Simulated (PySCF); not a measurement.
# How methods differ on the ionisation energy of Cf⁵⁶⁺

Cf⁵⁶⁺ [Kr] 4d6 [4d3/2^4 4d5/2^2, M_J = 4] → Cf⁵⁷⁺ [Kr] 4d5 [4d3/2^4 4d5/2^1, M_J = 5/2], as a difference of total energies. Calculation: PySCF 2.14, in an uncontracted even-tempered set (16 s from 9.2 bohr⁻², ratio 2.8; 14 p from 12 bohr⁻², ratio 2.8; 9 d from 12 bohr⁻², ratio 2.8; 3 f from 48 bohr⁻², ratio 3); the two-component X2C-1e Hamiltonian. Correlated levels: [Ar] 3d10 frozen; the 90 highest virtual spinors dropped. "Screened" scales the spin-orbit matrix elements by Boettger's factors to mimic the two-electron term; Breit and QED terms are absent.

```json
{"method": "GHF (spin-free)", "ionisation energy (eV)": "3526.4"}
{"method": "GMP2 (spin-free)", "ionisation energy (eV)": "3526.8"}
{"method": "GHF (screened spin-orbit)", "ionisation energy (eV)": "3502.8"}
{"method": "GMP2 (screened spin-orbit)", "ionisation energy (eV)": "3502.4"}
```

Breit and QED terms and the two-electron picture change are absent.

The spin-free rows relax to the high-spin LS determinant and lack the spin-orbit shift.

The labels give the starting determinants; with spin-orbit coupling the two ends relaxed to ⟨J²⟩ = 20.00, ⟨L²⟩ = 13.97, ⟨S²⟩ = 2.90 and ⟨J²⟩ = 8.75, ⟨L²⟩ = 7.35, ⟨S²⟩ = 2.81.

For comparison: 3503 ± 5 eV (theoretical estimate listed by NIST; NIST Atomic Spectra Database, ionization energies).
